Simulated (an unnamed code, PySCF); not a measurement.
HBN (SMILES B=[N]), doublet, at a GFN2-xTB geometry. Base run: CASSCF(5,7)/STO-3G run with PySCF.

The PySCF input:
```python
from pyscf import gto, scf, mcscf
import numpy

mol = gto.Mole()
mol.atom = '''
    B    -0.00000000   -0.00000000   -0.57858560
    N     0.00000000    0.00000000    0.65947354
    H    -0.00000000   -0.00000000   -1.72338677
'''
mol.basis = 'sto-3g'
mol.spin = 1
mol.verbose = 3
mol.build()

mf = scf.ROHF(mol)
mf.kernel()
mc = mcscf.CASSCF(mf, 7, 5)
mc.fix_spin_(ss=0.75)
mc.kernel()
occ = numpy.linalg.eigvalsh(mc.fcisolver.make_rdm1(mc.ci, mc.ncas, mc.nelecas))[::-1]
ss = mc.fcisolver.spin_square(mc.ci, mc.ncas, mc.nelecas)[0]
print('natural occupations', occ.round(4), ' <S^2>', round(ss, 4))
```

Programs used: unnamed code, PySCF; a row that names a program was run with it.

Each row names what was changed in the base input (with any setting that the change needs).

```tsv
change	ΔE vs base (kcal/mol)	natural occupations	<S^2> of the state
base	0.000	1.98 1.92 0.98 0.07 0.02 0.02 0.00	0.75
orbitals = fixed (CASCI); correction = SC-NEVPT2	(withheld)	1.98 1.93 0.98 0.07 0.03 0.01 0.00	0.75
state_average = 2 states	0.000	-	-
active space = 9 electrons, 7 orbitals	(withheld)	(withheld)	0.75
active space = 5 electrons, 4 orbitals	28.64	2.00 1.93 1.00 0.08	0.75
orbitals = fixed (CASCI)	8.18	1.98 1.93 0.98 0.07 0.03 0.01 0.00	0.75
active space = 7 electrons, 5 orbitals	28.39	2.00 2.00 1.93 1.00 0.08	0.75
correction = SC-NEVPT2	(withheld)	1.98 1.92 0.98 0.07 0.02 0.02 0.00	0.75
fix_spin_ = off	0.000	1.98 1.92 0.98 0.07 0.02 0.02 0.00	0.75
solver = newton	0.000	1.98 1.92 0.98 0.07 0.02 0.02 0.00	0.75
code = unnamed	0.001	-	-
```

### Question
Some entries are withheld; supply them.

### Answer

- orbitals = fixed (CASCI); correction = SC-NEVPT2, ΔE vs base (kcal/mol): -9.26
- active space = 9 electrons, 7 orbitals, ΔE vs base (kcal/mol): 11.99
- active space = 9 electrons, 7 orbitals, natural occupations: 2.00 2.00 1.99 1.93 0.98 0.08 0.03
- correction = SC-NEVPT2, ΔE vs base (kcal/mol): -10.32

Active orbitals are taken around the Fermi level unless the row says otherwise; CASSCF can end in different local minima, and two programs can end on different orbitals. State-averaged rows give the lowest state.

Open shells are given as the SCF converged; they aren't shown to be the lowest states, and a large step between rows can be another state.
